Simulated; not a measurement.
Species: C19Si19H44 rod of 8 cages (charge 0, multiplicity 1).

Calculation: PBE-D3(BJ)/def2-SVP run with an electronic-structure code.

Input:
```yaml
crystal:
  periodic: [false, false, false]
  atoms:
    - { symbol: Si, position_ang: [-1.648992, 0.549126, -0.479401] }
    - { symbol: C, position_ang: [-2.741197, -0.578657, 0.591352] }
    - { symbol: C, position_ang: [-0.554668, -0.54574, -1.591732] }
    - { symbol: C, position_ang: [-0.522567, 1.636977, 0.593542] }
    - { symbol: Si, position_ang: [-3.86269, -1.661145, -0.49192] }
    - { symbol: Si, position_ang: [-1.653487, -1.644769, -2.681514] }
    - { symbol: Si, position_ang: [-1.665714, -1.658554, 1.731707] }
    - { symbol: Si, position_ang: [0.539807, -1.64219, -0.481002] }
    - { symbol: Si, position_ang: [0.548558, 0.554477, -2.678863] }
    - { symbol: Si, position_ang: [0.55612, 0.561261, 1.734775] }
    - { symbol: Si, position_ang: [0.566364, 2.759057, -0.486647] }
    - { symbol: C, position_ang: [-2.762827, -2.751501, -1.606018] }
    - { symbol: C, position_ang: [-0.587918, -2.734133, 0.589095] }
    - { symbol: C, position_ang: [-0.556054, -0.550231, 2.79371] }
    - { symbol: C, position_ang: [1.62953, -0.519555, 0.59339] }
    - { symbol: C, position_ang: [1.65419, 1.657078, -1.600371] }
    - { symbol: Si, position_ang: [-1.672133, -3.85346, -0.494208] }
    - { symbol: Si, position_ang: [2.753771, 0.566396, -0.4866] }
    - { symbol: C, position_ang: [-4.965844, -2.794513, 0.567372] }
    - { symbol: C, position_ang: [-2.783092, -2.77514, 2.779372] }
    - { symbol: C, position_ang: [1.671575, 1.67499, 2.784871] }
    - { symbol: C, position_ang: [1.695879, 3.854529, 0.576161] }
    - { symbol: Si, position_ang: [-3.854496, -3.841233, -2.7143] }
    - { symbol: Si, position_ang: [-3.884748, -3.87579, 1.699674] }
    - { symbol: Si, position_ang: [2.752265, 2.749139, -2.700807] }
    - { symbol: Si, position_ang: [2.781319, 2.780997, 1.71668] }
    - { symbol: C, position_ang: [-2.803212, -4.956565, 0.567372] }
    - { symbol: C, position_ang: [3.851838, 1.692078, 0.576978] }
    - { symbol: Si, position_ang: [-6.079105, -3.867436, -0.533328] }
    - { symbol: Si, position_ang: [2.779694, 4.978219, -0.509451] }
    - { symbol: C, position_ang: [-4.949692, -4.942529, -1.618223] }
    - { symbol: C, position_ang: [3.845667, 3.840121, -1.599678] }
    - { symbol: Si, position_ang: [-3.873156, -6.071306, -0.534514] }
    - { symbol: Si, position_ang: [4.979722, 2.771394, -0.507926] }
    - { symbol: C, position_ang: [3.898387, 3.893897, 2.770906] }
    - { symbol: C, position_ang: [3.892523, 6.057456, 0.584433] }
    - { symbol: Si, position_ang: [5.005912, 4.998964, 1.69718] }
    - { symbol: C, position_ang: [6.061685, 3.880614, 0.58685] }
    - { symbol: H, position_ang: [-2.523107, 1.420415, -1.35005] }
    - { symbol: H, position_ang: [-3.393326, 0.070935, 1.219914] }
    - { symbol: H, position_ang: [-1.170819, 2.290525, 1.221995] }
    - { symbol: H, position_ang: [-4.732189, -0.784541, -1.361997] }
    - { symbol: H, position_ang: [-0.789859, -2.509031, -3.566768] }
    - { symbol: H, position_ang: [-2.513949, -0.782062, -3.571325] }
    - { symbol: H, position_ang: [1.409528, -2.515424, -1.35385] }
    - { symbol: H, position_ang: [1.406727, -0.312849, -3.566544] }
    - { symbol: H, position_ang: [-0.315699, 1.414584, -3.567802] }
    - { symbol: H, position_ang: [-0.311462, 3.625468, -1.359109] }
    - { symbol: H, position_ang: [0.061406, -3.386983, 1.217117] }
    - { symbol: H, position_ang: [-1.189426, 0.082069, 3.454297] }
    - { symbol: H, position_ang: [0.075697, -1.183682, 3.454811] }
    - { symbol: H, position_ang: [2.280733, -1.17058, 1.221445] }
    - { symbol: H, position_ang: [-0.798586, -4.723137, -1.367236] }
    - { symbol: H, position_ang: [3.618296, -0.312193, -1.36012] }
    - { symbol: H, position_ang: [-5.614382, -2.149335, 1.202888] }
    - { symbol: H, position_ang: [-3.420274, -2.147617, 3.440502] }
    - { symbol: H, position_ang: [-2.156218, -3.413495, 3.440007] }
    - { symbol: H, position_ang: [1.042802, 2.312241, 3.445155] }
    - { symbol: H, position_ang: [2.306461, 1.045146, 3.446303] }
    - { symbol: H, position_ang: [1.046307, 4.501127, 1.210551] }
    - { symbol: H, position_ang: [-2.985447, -4.693341, -3.605924] }
    - { symbol: H, position_ang: [-4.714456, -2.970558, -3.596791] }
    - { symbol: H, position_ang: [-4.762368, -4.753208, 2.561592] }
    - { symbol: H, position_ang: [3.605319, 1.876375, -3.588643] }
    - { symbol: H, position_ang: [1.884785, 3.603672, -3.592467] }
    - { symbol: H, position_ang: [-2.155737, -5.603313, 1.202373] }
    - { symbol: H, position_ang: [4.495327, 1.03971, 1.211579] }
    - { symbol: H, position_ang: [-6.963001, -3.001052, -1.396293] }
    - { symbol: H, position_ang: [-6.972671, -4.737989, 0.316192] }
    - { symbol: H, position_ang: [1.905537, 5.848463, -1.381757] }
    - { symbol: H, position_ang: [-5.583031, -5.575479, -2.279322] }
    - { symbol: H, position_ang: [4.481015, 4.472408, -2.260847] }
    - { symbol: H, position_ang: [-3.002926, -6.951345, -1.397674] }
    - { symbol: H, position_ang: [-4.742017, -6.968041, 0.313086] }
    - { symbol: H, position_ang: [5.847732, 1.894427, -1.379595] }
    - { symbol: H, position_ang: [3.265909, 4.523164, 3.434808] }
    - { symbol: H, position_ang: [4.527843, 3.257743, 3.431191] }
    - { symbol: H, position_ang: [3.258157, 6.726126, 1.206359] }
    - { symbol: H, position_ang: [4.516073, 6.71296, -0.06186] }
    - { symbol: H, position_ang: [5.882872, 5.874788, 2.562238] }
    - { symbol: H, position_ang: [6.725145, 3.242733, 1.210679] }
    - { symbol: H, position_ang: [6.722041, 4.500399, -0.057957] }
basis:
  gaussian: { orbitals: def2-svp }
hamiltonian:
  xc: pbe
  dispersion: d3bj
output:
  orbitals: { seedname: orb }
  forces: true
scf:
  lower_state_search: light
magnetization:
  spin_polarized: false
```

Output:

```
Functional definition: PBE
9278 factors; their error is unknown
mean field evaluation 1: about -169842.1986 eV, gradient 2.1e2 eV
mean field evaluation 2: about -169618.8270 eV, gradient 3.4e2 eV
mean field evaluation 4: about -169943.2706 eV, gradient 2.6e1 eV
mean field evaluation 8: about -169945.1079 eV, gradient 5.0e-1 eV
mean field evaluation 16: about -169944.4021 eV, gradient 1.1e-2 eV
mean field -169944.40214606 eV, -6245.3415864145 hartree, gradient 4.3e-5 eV, S^2 0.000000; 0 other end points of the search recorded, 0 dependent functions left out
reference -169944.40224885 eV, -6245.3415901921 hartree; 212, 212 occupied and 616, 616 virtual orbitals, 9278 factors
Total energy: -169950.15278849 eV, -6245.5529186261 hartree
Atom 0 at    -1.648992     0.549126    -0.479401 Å, force     0.000147     0.001237     0.003051 eV/Å
Atom 1 at    -2.741197    -0.578657     0.591352 Å, force    -0.002687     0.001245     0.000364 eV/Å
Atom 2 at    -0.554668    -0.545740    -1.591732 Å, force    -0.001591    -0.002581    -0.004314 eV/Å
Atom 3 at    -0.522567     1.636977     0.593542 Å, force     0.002320     0.002668    -0.000684 eV/Å
Atom 4 at    -3.862690    -1.661145    -0.491920 Å, force     0.004869     0.002697    -0.003184 eV/Å
Atom 5 at    -1.653487    -1.644769    -2.681514 Å, force     0.007173     0.006738    -0.000744 eV/Å
Atom 6 at    -1.665714    -1.658554     1.731707 Å, force    -0.002364    -0.001633    -0.000081 eV/Å
Atom 7 at     0.539807    -1.642190    -0.481002 Å, force    -0.000135     0.000545     0.003222 eV/Å
Atom 8 at     0.548558     0.554477    -2.678863 Å, force    -0.008377    -0.007164    -0.006192 eV/Å
Atom 9 at     0.556120     0.561261     1.734775 Å, force     0.000237    -0.001002    -0.007878 eV/Å
Atom 10 at     0.566364     2.759057    -0.486647 Å, force    -0.002480    -0.005208     0.000074 eV/Å
Atom 11 at    -2.762827    -2.751501    -1.606018 Å, force    -0.003242    -0.003333    -0.007387 eV/Å
Atom 12 at    -0.587918    -2.734133     0.589095 Å, force    -0.000490    -0.002246     0.005509 eV/Å
Atom 13 at    -0.556054    -0.550231     2.793710 Å, force    -0.000469    -0.000411     0.005024 eV/Å
Atom 14 at     1.629530    -0.519555     0.593390 Å, force     0.002593     0.001457    -0.000577 eV/Å
Atom 15 at     1.654190     1.657078    -1.600371 Å, force     0.008683     0.005161    -0.001279 eV/Å
Atom 16 at    -1.672133    -3.853460    -0.494208 Å, force     0.001111     0.005698     0.001532 eV/Å
Atom 17 at     2.753771     0.566396    -0.486600 Å, force    -0.006544    -0.001253    -0.003104 eV/Å
Atom 18 at    -4.965844    -2.794513     0.567372 Å, force    -0.002261    -0.003117     0.002404 eV/Å
Atom 19 at    -2.783092    -2.775140     2.779372 Å, force    -0.000588    -0.001724     0.004552 eV/Å
Atom 20 at     1.671575     1.674990     2.784871 Å, force     0.001947     0.003094     0.004297 eV/Å
Atom 21 at     1.695879     3.854529     0.576161 Å, force     0.001127     0.004660    -0.001137 eV/Å
Atom 22 at    -3.854496    -3.841233    -2.714300 Å, force     0.009735     0.010765    -0.002069 eV/Å
Atom 23 at    -3.884748    -3.875790     1.699674 Å, force     0.006805     0.003868    -0.001481 eV/Å
Atom 24 at     2.752265     2.749139    -2.700807 Å, force    -0.011752    -0.008875    -0.002314 eV/Å
Atom 25 at     2.781319     2.780997     1.716680 Å, force    -0.005637    -0.003161    -0.002514 eV/Å
Atom 26 at    -2.803212    -4.956565     0.567372 Å, force    -0.004674    -0.002566    -0.001373 eV/Å
Atom 27 at     3.851838     1.692078     0.576978 Å, force     0.004810    -0.000489    -0.000892 eV/Å
Atom 28 at    -6.079105    -3.867436    -0.533328 Å, force    -0.001192     0.005031     0.003597 eV/Å
Atom 29 at     2.779694     4.978219    -0.509451 Å, force    -0.009116    -0.002840     0.003341 eV/Å
Atom 30 at    -4.949692    -4.942529    -1.618223 Å, force    -0.005829    -0.002567    -0.002261 eV/Å
Atom 31 at     3.845667     3.840121    -1.599678 Å, force     0.003157     0.003244    -0.001308 eV/Å
Atom 32 at    -3.873156    -6.071306    -0.534514 Å, force     0.009360     0.000533     0.003300 eV/Å
Atom 33 at     4.979722     2.771394    -0.507926 Å, force    -0.001019    -0.005028     0.000256 eV/Å
Atom 34 at     3.898387     3.893897     2.770906 Å, force     0.001662     0.001449     0.000295 eV/Å
Atom 35 at     3.892523     6.057456     0.584433 Å, force    -0.000144     0.002183    -0.000292 eV/Å
Atom 36 at     5.005912     4.998964     1.697180 Å, force     0.000557     0.000373     0.004114 eV/Å
Atom 37 at     6.061685     3.880614     0.586850 Å, force     0.001140     0.000283     0.000045 eV/Å
Atom 38 at    -2.523107     1.420415    -1.350050 Å, force     0.001504    -0.000435    -0.002001 eV/Å
Atom 39 at    -3.393326     0.070935     1.219914 Å, force    -0.000174    -0.000345     0.001507 eV/Å
Atom 40 at    -1.170819     2.290525     1.221995 Å, force    -0.002329    -0.000178     0.000333 eV/Å
Atom 41 at    -4.732189    -0.784541    -1.361997 Å, force    -0.001783    -0.003240    -0.000755 eV/Å
Atom 42 at    -0.789859    -2.509031    -3.566768 Å, force     0.001903    -0.000935     0.000347 eV/Å
Atom 43 at    -2.513949    -0.782062    -3.571325 Å, force    -0.002607     0.001718     0.001718 eV/Å
Atom 44 at     1.409528    -2.515424    -1.353850 Å, force     0.001009    -0.000746    -0.002542 eV/Å
Atom 45 at     1.406727    -0.312849    -3.566544 Å, force     0.002260    -0.001810     0.001652 eV/Å
Atom 46 at    -0.315699     1.414584    -3.567802 Å, force    -0.001088     0.001903     0.003633 eV/Å
Atom 47 at    -0.311462     3.625468    -1.359109 Å, force     0.001597     0.000276     0.000529 eV/Å
Atom 48 at     0.061406    -3.386983     1.217117 Å, force     0.000578    -0.002459     0.000553 eV/Å
Atom 49 at    -1.189426     0.082069     3.454297 Å, force     0.000296    -0.000658     0.000436 eV/Å
Atom 50 at     0.075697    -1.183682     3.454811 Å, force    -0.001012     0.001092    -0.001304 eV/Å
Atom 51 at     2.280733    -1.170580     1.221445 Å, force     0.000565    -0.000183    -0.000064 eV/Å
Atom 52 at    -0.798586    -4.723137    -1.367236 Å, force    -0.001558    -0.001083     0.001139 eV/Å
Atom 53 at     3.618296    -0.312193    -1.360120 Å, force    -0.000196    -0.000364     0.001320 eV/Å
Atom 54 at    -5.614382    -2.149335     1.202888 Å, force    -0.000164     0.001463    -0.000246 eV/Å
Atom 55 at    -3.420274    -2.147617     3.440502 Å, force     0.000261    -0.000492    -0.000205 eV/Å
Atom 56 at    -2.156218    -3.413495     3.440007 Å, force    -0.000326     0.000779    -0.000034 eV/Å
Atom 57 at     1.042802     2.312241     3.445155 Å, force     0.000291    -0.001961     0.000166 eV/Å
Atom 58 at     2.306461     1.045146     3.446303 Å, force    -0.000073    -0.000139     0.001455 eV/Å
Atom 59 at     1.046307     4.501127     1.210551 Å, force    -0.000286    -0.001272     0.000082 eV/Å
Atom 60 at    -2.985447    -4.693341    -3.605924 Å, force    -0.002324    -0.005468     0.002753 eV/Å
Atom 61 at    -4.714456    -2.970558    -3.596791 Å, force    -0.002618    -0.001164     0.000807 eV/Å
Atom 62 at    -4.762368    -4.753208     2.561592 Å, force     0.000919     0.000697    -0.000254 eV/Å
Atom 63 at     3.605319     1.876375    -3.588643 Å, force     0.003651     0.001159     0.002071 eV/Å
Atom 64 at     1.884785     3.603672    -3.592467 Å, force     0.001571     0.003877     0.003153 eV/Å
Atom 65 at    -2.155737    -5.603313     1.202373 Å, force    -0.000529    -0.001182     0.000045 eV/Å
Atom 66 at     4.495327     1.039710     1.211579 Å, force     0.000024    -0.000116     0.001459 eV/Å
Atom 67 at    -6.963001    -3.001052    -1.396293 Å, force     0.003421     0.001632    -0.001103 eV/Å
Atom 68 at    -6.972671    -4.737989     0.316192 Å, force     0.000069    -0.001538    -0.001702 eV/Å
Atom 69 at     1.905537     5.848463    -1.381757 Å, force     0.000317     0.000901    -0.001425 eV/Å
Atom 70 at    -5.583031    -5.575479    -2.279322 Å, force    -0.000347    -0.000710     0.000078 eV/Å
Atom 71 at     4.481015     4.472408    -2.260847 Å, force    -0.000631     0.001288    -0.000433 eV/Å
Atom 72 at    -3.002926    -6.951345    -1.397674 Å, force    -0.000965     0.002293    -0.001333 eV/Å
Atom 73 at    -4.742017    -6.968041     0.313086 Å, force    -0.003452    -0.001877    -0.001460 eV/Å
Atom 74 at     5.847732     1.894427    -1.379595 Å, force     0.001552    -0.000196    -0.000745 eV/Å
Atom 75 at     3.265909     4.523164     3.434808 Å, force    -0.001204     0.001222    -0.001489 eV/Å
Atom 76 at     4.527843     3.257743     3.431191 Å, force     0.000221    -0.000174     0.000065 eV/Å
Atom 77 at     3.258157     6.726126     1.206359 Å, force    -0.001275    -0.002839     0.000785 eV/Å
Atom 78 at     4.516073     6.712960    -0.061860 Å, force     0.002106     0.000916    -0.000427 eV/Å
Atom 79 at     5.882872     5.874788     2.562238 Å, force     0.001698     0.000281    -0.002249 eV/Å
Atom 80 at     6.725145     3.242733     1.210679 Å, force     0.000273    -0.000502     0.002103 eV/Å
Atom 81 at     6.722041     4.500399    -0.057957 Å, force     0.002013     0.002836    -0.002329 eV/Å
Dipole moment:     0.282634     0.281642     1.201540 e Å
```
